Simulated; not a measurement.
Born–Oppenheimer molecular dynamics of C4H12FGa (18 atoms, charge 0, multiplicity 1). It starts at the highest image of a converged band. Of that band: A structure lower than the last end lies on the path between it and the top, so the climb from that side starts below the end, which may itself be a saddle point or a shallow side well. Neighbouring images differ by up to 1.3 eV, so the band resolves the path poorly. A vibrational analysis at the climbing image gives one clearly imaginary mode, 574i cm⁻¹: a first-order saddle point.

Method: RKS PBE/def2-SVP.

* ensemble: NVE (velocity Verlet)
* time step: 0.5 fs
* steps asked: 200
* starting velocities drawn for: 100 K
* seed: 5554

First frame:

```xyz
18
Properties=species:S:1:pos:R:3
Ga -0.039 -0.189 -0.123
C -0.174 0.386 1.961
H -1.244 0.565 2.182
H 0.293 -0.001 2.896
H 0.333 1.364 1.812
C 1.720 0.245 -0.935
H 1.879 -0.495 -1.750
H 1.623 1.229 -1.446
C 2.902 0.244 0.041
H 3.865 0.466 -0.467
H 2.779 1.003 0.842
H 3.016 -0.738 0.544
C -1.850 -0.315 -0.902
H -2.488 -0.975 -0.281
H -2.321 0.689 -0.932
H -1.827 -0.712 -1.936
F 0.317 -1.959 0.979
H 0.147 -1.035 1.581
```

(1) How far do the bonds stretch over the last three quarters of this one trajectory? (Pairs bonded in most of those frames.)

Results:

(1) 
| bond | mean (Å) | spread (Å) | shortest | longest |
| --- | --- | --- | --- | --- |
| Ga1–C2 | 2.029 | 0.022 | 2.00 | 2.06 |
| Ga1–C6 | 1.996 | 0.014 | 1.97 | 2.02 |
| Ga1–C13 | 1.991 | 0.043 | 1.92 | 2.05 |
| C2–H3 | 1.109 | 0.005 | 1.10 | 1.12 |
| C2–H4 | 1.116 | 0.004 | 1.11 | 1.13 |
| C2–H5 | 1.113 | 0.003 | 1.11 | 1.12 |
| C6–H7 | 1.114 | 0.024 | 1.08 | 1.15 |
| C6–H8 | 1.115 | 0.017 | 1.09 | 1.14 |
| C6–C9 | 1.533 | 0.008 | 1.52 | 1.55 |
| C9–H10 | 1.112 | 0.007 | 1.10 | 1.12 |
| C9–H11 | 1.111 | 0.016 | 1.09 | 1.14 |
| C9–H12 | 1.111 | 0.009 | 1.10 | 1.12 |
| C13–H14 | 1.110 | 0.009 | 1.09 | 1.12 |
| C13–H15 | 1.112 | 0.005 | 1.10 | 1.12 |
| C13–H16 | 1.108 | 0.010 | 1.09 | 1.13 |
| F17–H18 | 0.955 | 0.012 | 0.94 | 0.99 |

Pairs bonded in part of these frames only: Ga1–F17 11 %.

Mean temperature of the second half: 83 K. The conserved energy stayed within 0.062 meV per atom of its start (net change 0.031 meV per atom), so the integration is sound. A run of 0.1 ps of so small a system gives no equilibrium averages. The orbitals stay closed-shell, which can raise the energy where a bond breaks towards radicals; this wasn't checked here.

Time of the run: 7.8 min on 4 threads of Arm Neoverse V2, on a shared host, peak memory 0.25 GiB.
